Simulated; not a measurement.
Reactions of CH₄BN, SMILES `BC=N`.

Isolated molecules relaxed with PBE0-D4/def2-TZVP; ΔE leaves out vibrations. CCSD(T)/CBS is the MP2 limit (def2-TZVPP, def2-QZVPP) plus CCSD(T) − MP2 in def2-TZVPP, frozen cores. This one scheme is used for every species, atoms too. For atomizations the MP2-based limit and the directly extrapolated one differ by several kJ/mol either way, and by 10 to 25 for some Ge, Se and Sn compounds, so smaller differences from it don't rank the levels. Double bonds are as drawn, so ΔE can hold a change between cis and trans. DFT in def2-TZVPP. No spin–orbit coupling; open shells (•) take unrestricted orbitals. Spin–orbit coupling would lower the free atoms: a little for B, C. Bonds to Ga, Ge are less sure, by a few kJ/mol each and by 10 to 20 or more in all where they break to atoms, as the def2 sets lack core-valence functions. Scalar relativity is left out up to krypton. One conformer a species, not always the lowest.

```tsv
reaction	PBE-D4 (kJ/mol)	ωB97X-V (kJ/mol)	CCSD(T)/CBS(def2) (kJ/mol)
`BC=N` + `O[SiH2][NH][AlH2]` → `B[NH][AlH2]` + `N=C[SiH2]O`	-69	-60	-57
`BC=N` + `C=N` → `C=NC=N` + BH₃	6	8	13
`BC=N` + `[CH3][AlH][CH3]` → `B[CH2][AlH][CH3]` + `C=N`	-52	-45	-47
`BC=N` → `B1CN1`	-84	-74	-65
`BC=N` + `O[CH2][GeH3]` → `BO[CH2][GeH3]` + `C=N`	-154	-153	-153
`BC=N` + `C/N=C(/C)Cl` → `B/N=C(/C)Cl` + `CC=N`	-166	-153	-150
`BC=N` + `C=CN[CH2][GaH2]` → `BN[CH2][GaH2]` + `C=CC=N`	-127	-130	-135
`BC=N` + `OC[SiH2]Cl` → `BOC[SiH2]Cl` + `C=N`	-147	-150	-150
`BC=N` + `OC[SiH](F)F` → `BOC[SiH](F)F` + `C=N`	-150	-152	-152
`BC=N` → B• + C• + 4 H• + N•	2615	2554	2535
```

Largest T1 diagnostic: 0.015, for `C=CN[CH2][GaH2]`.

Wall-clock times of runs on species here (4 to 13 atoms): PBE-D4/def2-TZVPP single point (22 runs), 0.65 to 3.5 s each on 2 to 4 threads, plus one NVIDIA H100 GPU for one of the runs; PBE0-D4/def2-TZVP vibrational analysis (17 runs), 3.5 s to 3.1 min each on 2 to 4 threads. They ran on various AMD EPYC, Arm Neoverse and Intel Xeon processors (where recorded). Some hosts and some GPUs were shared, so the times are rough. The program was a development build.
